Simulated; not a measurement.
`C/C(F)=[CH]\[ZnH]` + H–F → `[F][ZnH]` + `C=C(C)F`  (ligand exchange at a Zn–C bond)

Isolated molecules relaxed with PBE0-D4/def2-TZVP; ΔE leaves out vibrations. CBS: MP2 limit from def2 TZ/QZ plus the TZ coupled-cluster correction, frozen cores. This one scheme is used for every species. DFT in def2-TZVPP. Scalar relativity is left out up to krypton.

```csv
level,ΔE (kJ/mol)
B2PLYP,-94.7
PBE,-88.9
MP2/CBS(def2),-81.8
CCSD/CBS(def2),-93.2
```

Problem. What does CCSD(T)/CBS give? (An estimate is asked.)

Solution. The program gave: -88.1 kJ/mol. The listed levels differ from it by -6.6, -0.8, 6.3, -5.1 kJ/mol.

Largest T1 diagnostic among the species: 0.018.

The D4 term adds +7.3 kJ/mol with B3LYP and +4.0 kJ/mol with PBE0; it sums over pairs of atoms, weighted by their polarisabilities, and B3LYP, whose exchange is more repulsive, gets the larger term. In def2-TZVPP, CCSD(T) changes the Hartree–Fock value by +30.3 kJ/mol (the triples alone add +5.1 kJ/mol) and MP2 changes it by +36.6 kJ/mol.

B3LYP here is the variant with VWN-RPA as its local correlation; programs differ in this.

CCSD(T)/CBS has its own doubt, a few kJ/mol, so smaller differences from it don't rank the levels.

Wall times of runs on species here (2 to 10 atoms): PBE0-D4/def2-TZVPP single point (4 runs), 0.15 to 4.1 s each; CCSD(T)/def2-TZVPP single point (2 runs), 0.25 to 37 s each. They ran on 2 to 4 threads of AMD EPYC 7R13 or Arm Neoverse V1 (where recorded). Some hosts were shared, so the times are rough. The program was a development build.
